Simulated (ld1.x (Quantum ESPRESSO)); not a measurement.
# Pseudopotential generation for francium: RRKJ, PBEsol, fully relativistic.

- Element: francium (Fr)
- Generator: ld1.x (Quantum ESPRESSO) 7.5
- Type: norm-conserving RRKJ (Kleinman–Bylander form)
- Functional: PBEsol
- Relativity: fully relativistic
- Frozen core: [Rn]
- Valence charge: 1
- Reference configuration: 6d0 7s0 7p1
- Partial waves: 7p (bound): rc 3.45 bohr; 6d (bound, empty): rc 4.20 bohr; 7s (bound, empty): rc 4.00 bohr
- Local potential: the s channel
- Core correction: a·sin(br)/r model core inside 1.70 bohr

Open shells are filled in proportion to 2j + 1 (rel_dist='average').

Q: Does this generation succeed?

A: No. ld1.x (Quantum ESPRESSO) 7.5 stopped with "compute_chi: n is too large": the Bessel-function wave could not be built (negative determinant in compute_phi), and the routine for χ then failed on it.

Timing: the run behind this lasted 0.21 s of wall time on one thread (processor not recorded).
